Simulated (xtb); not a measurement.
xtb input (GFN-FF):

```bash
xtb mol.xyz --gfnff --opt tight --chrg 0 --uhf 0
```
mol.xyz:
```
8

C     -1.47569558    -0.01860771     0.05623404
C      0.02456209     0.00030971    -0.00093598
F      0.57561323    -0.14119011     1.22370738
F      0.51041987    -0.99733921    -0.77039669
F      0.49302681     1.15844039    -0.51348362
H     -1.80760350    -0.96697818     0.47425872
H     -1.82185618     0.79956731     0.68478517
H     -1.87527863     0.09799915    -0.94927591
```

End of the output:

```
         :::::::::::::::::::::::::::::::::::::::::::::::::::::
         ::                     SUMMARY                     ::
         :::::::::::::::::::::::::::::::::::::::::::::::::::::
         :: total energy              -1.034222236951 Eh    ::
         :: gradient norm              0.000247161771 Eh/a0 ::
         ::.................................................::
         :: bond energy               -1.034921599559 Eh    ::
         :: angle energy               0.000082869690 Eh    ::
         :: torsion energy             0.000000000000 Eh    ::
         :: repulsion energy           0.058967711161 Eh    ::
         :: electrostat energy        -0.055943458692 Eh    ::
         :: dispersion energy         -0.002163783568 Eh    ::
         :: HB energy                  0.000000000000 Eh    ::
         :: XB energy                  0.000000000000 Eh    ::
         :: bonded atm energy         -0.000243975984 Eh    ::
         :: external energy            0.000000000000 Eh    ::
         :: add. restraining           0.000000000000 Eh    ::
         :: total charge              -0.000000000000 e     ::
         :::::::::::::::::::::::::::::::::::::::::::::::::::::

           -------------------------------------------------
          |                Property Printout                |
           -------------------------------------------------

molecular dipole:
                 x           y           z       tot (Debye)
 q only:       -1.747      -0.022       0.067       4.444
           -------------------------------------------------
          |                Geometry Summary                 |
           -------------------------------------------------

      molecular mass/u    :       84.0405035
   center of mass at/Å    :        0.0732789       0.0009240      -0.0027924
  moments of inertia/u·Å² :        0.9543510E+02   0.9717336E+02   0.9717336E+02
rotational constants/cm⁻¹ :        0.1766398E+00   0.1734800E+00   0.1734800E+00

 * 7 selected distances

     #   Z          #   Z                                           value/Å
     1   6 C        2   6 C                                       1.5245610 (max)
     2   6 C        3   9 F                                       1.3441012
     2   6 C        4   9 F                                       1.3441012
     2   6 C        5   9 F                                       1.3441012
     1   6 C        6   1 H                                       1.0885050 (min)
     1   6 C        7   1 H                                       1.0885050
     1   6 C        8   1 H                                       1.0885050
Note: The following floating-point exceptions are signalling: IEEE_UNDERFLOW_FLAG IEEE_DENORMAL
normal termination of xtb

 * 3 distinct bonds (by element types)

   Z      Z             #   av. dist./Å        max./Å        min./Å
   1 H    6 C           3     1.0885050     1.0885050     1.0885050
   6 C    6 C           1     1.5245610     1.5245610     1.5245610
   6 C    9 F           3     1.3441012     1.3441012     1.3441012

optimized geometry written to: xtbopt.xyz

           -------------------------------------------------
          | TOTAL ENERGY               -1.034222236951 Eh   |
          | GRADIENT NORM               0.000247161771 Eh/α |
           -------------------------------------------------
########################################################################
[WARNING] Runtime exception occurred
-1- gfnff_setup: Could not read topology file.
########################################################################

------------------------------------------------------------------------
------------------------------------------------------------------------
 total:
 SCF:
 ANC optimizer:
```
